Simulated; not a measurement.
```yaml
crystal:
  periodic: [false, false, false]
  atoms:
    - {symbol: B, position_ang: [-0.423813, 0.594453, -0.464041]}
    - {symbol: C, position_ang: [0.764026, 0.446408, 0.304362]}
    - {symbol: B, position_ang: [-0.099469, -0.938551, 0.182096]}
    - {symbol: O, position_ang: [-0.846335, -0.677301, -0.973880]}
    - {symbol: H, position_ang: [-1.194380, 1.582839, -0.890704]}
    - {symbol: H, position_ang: [0.774310, 0.883735, 1.147285]}
    - {symbol: H, position_ang: [1.591694, 0.294903, -0.288613]}
    - {symbol: H, position_ang: [-0.287063, -2.000735, 0.740813]}
basis:
  gaussian: {orbitals: cc-pVDZ}
hamiltonian: {xc: {name: HF}, pseudopotentials: {relativity: scalar}}
correlation: {method: ccsd, electrons: all}
accuracy: high
```

```sh
$ dft run in.yaml --threads 2 --pin off --events-out ev --progress --plain --max-ram 4352MiB
```

Shortened log:

```
Functional definition: HF
1768 factors; integrals over basis functions are off by at most 3.4e-9 eV
mean field evaluation 1: about -4473.0454 eV, gradient 3.6e1 eV
mean field evaluation 2: about -4473.0478 eV, gradient 3.6e1 eV
mean field evaluation 4: about -4476.1732 eV, gradient 4.4e0 eV
mean field evaluation 8: about -4476.2307 eV, gradient 4.8e-4 eV
mean field -4476.23073624 eV, -164.4984454585 hartree, gradient 1.6e-8 eV, S^2 0.000000; 0 other end points of the search recorded, 0 dependent functions left out
reference -4476.23073624 eV, -164.4984454585 hartree; 14, 14 occupied and 62, 62 virtual orbitals, 1768 factors
second order -13.53193774 eV of doubles, -0.00000000 eV of singles
cycle   1  -13.86725082 eV  change   -3.4e-1 eV  update   9.9e-2
cycle   2  -14.25712341 eV  change   -3.9e-1 eV  update   3.0e-2
cycle   3  -14.36623933 eV  change   -1.1e-1 eV  update   1.8e-2
cycle   4  -14.35723974 eV  change    9.0e-3 eV  update   5.3e-3
cycle   5  -14.35664092 eV  change    6.0e-4 eV  update   2.2e-3
cycle   6  -14.35714601 eV  change   -5.1e-4 eV  update   6.6e-4
cycle   7  -14.35680257 eV  change    3.4e-4 eV  update   2.2e-4
cycle   8  -14.35683277 eV  change   -3.0e-5 eV  update   8.2e-5
cycle   9  -14.35685612 eV  change   -2.3e-5 eV  update   3.0e-5
cycle  10  -14.35684247 eV  change    1.4e-5 eV  update   1.2e-5
cycle  11  -14.35685304 eV  change   -1.1e-5 eV  update   4.6e-6
cycle  12  -14.35685531 eV  change   -2.3e-6 eV  update   1.3e-6
cycle  13  -14.35685594 eV  change   -6.3e-7 eV  update   5.8e-7
cycle  14  -14.35685598 eV  change   -3.6e-8 eV  update   1.8e-7
cycle  15  -14.35685581 eV  change    1.6e-7 eV  update   8.0e-8
cycle  16  -14.35685578 eV  change    3.6e-8 eV  update   4.3e-8
cycle  17  -14.35685576 eV  change    1.5e-8 eV  update   3.0e-8
cycle  18  -14.35685592 eV  change   -1.6e-7 eV  update   1.4e-7
cycle  19  -14.35685591 eV  change    1.3e-8 eV  update   4.0e-8
cycle  20  -14.35685592 eV  change   -1.8e-8 eV  update   1.4e-8
cycle  21  -14.35685592 eV  change   6.5e-11 eV  update   5.4e-9
cycle  22  -14.35685592 eV  change   4.1e-10 eV  update   2.1e-9
Total energy: -4490.58759216 eV, -165.0260501822 hartree
Relativity: scalar
```

Run time 7 s (2 threads of an Arm Neoverse V1 on a shared host); peak host memory 0.44 GiB.
